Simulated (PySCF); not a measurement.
Finite-field polarisability of C²⁺ (carbon, charge +2)

[He] 2s2, closed-shell 1S. Calculation: PySCF 2.14, in aug-cc-pwCVDZ (5s4p2d, 27 functions); the non-relativistic Hamiltonian (point nucleus). Frozen: 1s2. Energy changes in a uniform field (μhartree):

```tsv
axis	F (au)	HF	MP2	CCSD	CCSD(T)
x	0.0067	-101.320	-94.415	-84.370	-84.370
x	0.0134	-405.283	-377.679	-337.524	-337.524
```

Question: Derive α along x at CCSD(T) from the two fields.

Answer: With ΔE = −αF²/2 − γF⁴/24, α = −(16 ΔE(F) − ΔE(2F))/(6F²) = 3.759 bohr³.

Question: And the mean polarisability at each level?

Answer: HF 4.514, MP2 4.206, CCSD 3.759, CCSD(T) 3.759 bohr³.

A double-zeta set is small for polarisabilities.
